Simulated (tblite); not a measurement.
Species: C7H11O (doublet state).
SMILES with atom numbers: `[CH2:1]=[C:2][CH2:3][C@:4]1([CH3:5])[CH2:6][CH2:7][O:8]1` (hydrogens: H9, H10 on C1; H11, H12 on C3; H13, H14, H15 on C5; H16, H17 on C6; H18, H19 on C7)

Cartesian coordinates in Å at the GFN2-xTB level; atoms count from 1:
```
atom  x, y, z in Å
C1     2.9483   -0.1859   -0.4517
C2     1.8487    0.4803   -0.3082
C3     0.5168    0.6452   -0.8718
C4    -0.5760    0.3454    0.1662
C5    -0.4959    1.3066    1.3412
C6    -0.7094   -1.1416    0.5414
C7    -2.0639   -1.0587   -0.1626
O8    -1.8827    0.3278   -0.4457
H9     3.7978   -0.0418    0.1999
H10    3.1156   -0.9275   -1.2383
H11    0.3648   -0.0203   -1.7362
H12    0.3835    1.6726   -1.2225
H13    0.4635    1.1826    1.8387
H14   -1.3001    1.1058    2.0449
H15   -0.5891    2.3323    0.9932
H16   -0.7584   -1.3343    1.6096
H17    0.0226   -1.8006    0.0825
H18   -2.1560   -1.6475   -1.0802
H19   -2.9400   -1.2311    0.4686
```

The geometry is computed with GFN2-xTB (gas phase). This method treats the open shell by occupation alone, without spin polarisation.

Masses are those of the commonest isotopes; rigid-rotor values at the optimised geometry. The values belong to one conformer with, in the numbering `[CH2:1]=[C:2][CH2:3][C@:4]1([CH3:5])[CH2:6][CH2:7][O:8]1`, C1–C2–C3–C4 121°, C2–C3–C4–C5 62°.

Task: Give the principal moments of inertia and the rotational constants in MHz.

Result: Ia = 134.59, Ib = 364.73, Ic = 401.63 u·Å²; 505379 MHz·u·Å²/I gives A = 3755, B = 1386, C = 1258 MHz.

Task: What kind of rotor is it?

Result: An asymmetric top: κ = (2 × 1386 − 3755 − 1258)/(3755 − 1258) = -0.90.

Task: What does the inertial defect say?

Result: Not planar: Δ = Ic − Ia − Ib = -97.69 u·Å². For a rigid frame Δ = −2 Σ m c², so Σ m c² = 48.85 u·Å² lies off the ab plane: 13.93 from hydrogen and 34.92 from heavier atoms. The atom farthest from that plane is 1.97 Å away.

Task: Give the other two planar moments, Paa and Pbb, and the rms extents of the mass along the axes.

Result: Paa = Σ m a² = (Ib + Ic − Ia)/2 = 315.89 and Pbb = Σ m b² = (Ia + Ic − Ib)/2 = 85.74 u·Å². With the mass M = 111.08 u, the rms extents √(P/M) along a, b and c are 1.69, 0.88, 0.66 Å.

Task: List the rotational levels J(Ka,Kc) to J = 5 (K).

Result: Above 0(0,0), as E/k:
J = 1: 1(0,1) 0.127, 1(1,1) 0.241, 1(1,0) 0.247
J = 2: 2(0,2) 0.380, 2(1,2) 0.488, 2(1,1) 0.507, 2(2,1) 0.848, 2(2,0) 0.848
J = 3: 3(0,3) 0.760, 3(1,3) 0.860, 3(1,2) 0.896, 3(2,2) 1.228, 3(2,1) 1.230, 3(3,1) 1.812, 3(3,0) 1.812
J = 4: 4(0,4) 1.265, 4(1,4) 1.355, 4(1,3) 1.416, 4(2,3) 1.736, 4(2,2) 1.739, 4(3,2) 2.320, 4(3,1) 2.320, 4(4,1) 3.137, 4(4,0) 3.137
J = 5: 5(0,5) 1.895, 5(1,5) 1.973, 5(1,4) 2.064, 5(2,4) 2.370, 5(2,3) 2.378, 5(3,3) 2.956, 5(3,2) 2.956, 5(4,2) 3.772, 5(4,1) 3.772, 5(5,1) 4.823, 5(5,0) 4.823
The levels of one J sum to (2J + 1)J(J + 1)(A + B + C)/3.

Task: Estimate the classical rotational partition function at 25 K, 200 K and 500 K.

Result: Point group C1, symmetry number σ = 1; q = (√π/σ)·√((kT/h)³/(ABC)), k/h = 20836.6 MHz/K: 8240 at 25 K, 186000 at 200 K, 737000 at 500 K.

For this open shell read J as N, the rotation without spin; fine and hyperfine splittings come on top. Its GFN2-xTB frequencies are all real (lowest 35 cm⁻¹). These are rigid-rotor constants of the computed structure; measured ground-state constants (B0) also hold zero-point vibration.

The run took 0.45 s of wall time on one thread of an Arm Neoverse V2, on a shared host. These figures are those of the optimisation.
